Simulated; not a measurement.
Start from `C[SiH](N)[SiH2]N` and change one atom or group to get `C[SiH](N)[GaH2]`.

PBE0-D4/def2-TZVP geometries, multiplicity 1. Each molecule was computed in one conformer, which needn't be the lowest.

Scalar relativity is left out up to krypton.

| property | `C[SiH](N)[SiH2]N` |
| --- | --- |
| LUMO energy (PBE0/def2-TZVPP) / eV | -0.07 |
| size of the dipole moment (PBE/def2-TZVPP) / D | 1.58 |
| HOMO energy (PBE0/def2-TZVPP) / eV | -7.04 |
| size of the dipole moment (B3LYP/def2-TZVPP) / D | 1.47 |
| LUMO energy (B3LYP/def2-TZVPP) / eV | -0.29 |
| HOMO energy (B3LYP/def2-TZVPP) / eV | -6.85 |

**Question.** Give the same properties after the change, and the shifts. (An estimate is asked.)

**Answer.** The calculation gave: 
```json
{"property": "LUMO energy (PBE0/def2-TZVPP) / eV", "`C[SiH](N)[GaH2]`": "-1.87", "shift": "-1.80"}
{"property": "size of the dipole moment (PBE/def2-TZVPP) / D", "`C[SiH](N)[GaH2]`": "1.44", "shift": "-0.14"}
{"property": "HOMO energy (PBE0/def2-TZVPP) / eV", "`C[SiH](N)[GaH2]`": "-6.91", "shift": "0.13"}
{"property": "size of the dipole moment (B3LYP/def2-TZVPP) / D", "`C[SiH](N)[GaH2]`": "1.42", "shift": "-0.05"}
{"property": "LUMO energy (B3LYP/def2-TZVPP) / eV", "`C[SiH](N)[GaH2]`": "-2.13", "shift": "-1.84"}
{"property": "HOMO energy (B3LYP/def2-TZVPP) / eV", "`C[SiH](N)[GaH2]`": "-6.74", "shift": "0.11"}
```

With PBE0 the HOMO rises by 0.13 eV and the LUMO falls by 1.80 eV, so the gap narrows by about 1.93 eV. PBE moves the HOMO by 0.02 eV and ωB97M-V by 0.24 eV. Dipoles are sizes alone; their direction can turn.

B3LYP here is the variant with VWN-RPA as its local correlation; programs differ in this.

Positive LUMOs are unbound, so they and the gaps depend on the basis.

Wall-clock times of runs on species here (12 to 15 atoms): PBE0-D4/def2-TZVPP single point (2 runs), 2.9 to 4.2 s each on 2 to 4 threads, plus one NVIDIA H100 GPU for one of the runs; PBE0-D4/def2-TZVP vibrational analysis, 2.8 min on 4 threads. They ran on AMD EPYC 7R13 or Arm Neoverse V1. The hosts and some GPUs were shared, so the times are rough. The program was a development build.
